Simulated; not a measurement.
Th3+, configuration [Rn] 5f1.

Method: scalar-relativistic Kohn-Sham, PBEsol, spin-polarised, spherical densities, point nucleus; open shells are filled with parallel spins first (spin-orbit coupling, left out, can overturn this in heavy ions); computed with a radial shooting solver on a logarithmic mesh with Libxc functionals.

Energy parts (Ry):
part                        energy
total                  -52879.4819
kinetic                 61707.2051
electron-nucleus      -133324.0336
Hartree                 19630.4688
exchange-correlation     -893.1222

Orbitals (lengths in bohr, moments of r in powers of bohr; r(max) is where P^2 peaks):
orbital,occ.,eigenvalue (Ry),r(max)
1s down,1,-8088.250,0.008439
1s up,1,-8088.250,0.008439
2s up,1,-1500.922,0.04992
2s down,1,-1500.922,0.04992
2p up,3,-1255.759,0.04243
2p down,3,-1255.759,0.04243
3s up,1,-377.1319,0.1412
3s down,1,-377.1269,0.1412
3p up,3,-308.7211,0.1435
3p down,3,-308.7159,0.1435
3d up,5,-247.5104,0.1171
3d down,5,-247.5064,0.1171
4s up,1,-95.76613,0.3148
4s down,1,-95.76251,0.3148
4p up,3,-73.40982,0.3356
4p down,3,-73.40672,0.3357
4d up,5,-50.28130,0.3391
4d down,5,-50.27798,0.3391
4f up,7,-25.51070,0.2961
4f down,7,-25.50559,0.2962
5s up,1,-22.12446,0.6595
5s down,1,-22.10643,0.6593
5p up,3,-15.31774,0.7329
5p down,3,-15.29276,0.7326
5d up,5,-8.01787,0.8356
5d down,5,-7.98402,0.8350
6s up,1,-4.81480,1.418
6s down,1,-4.77238,1.419
6p up,3,-3.17015,1.687
6p down,3,-3.13404,1.689
5f up,1,-1.68918,1.167
5f down,0,-1.64989,1.166

The highest occupied level is 5f up at -22.982 eV. Spin moment in Bohr magnetons: 1.

Time and hardware: the calculation behind this needed 0.35 s of wall time on one thread (processor not recorded).
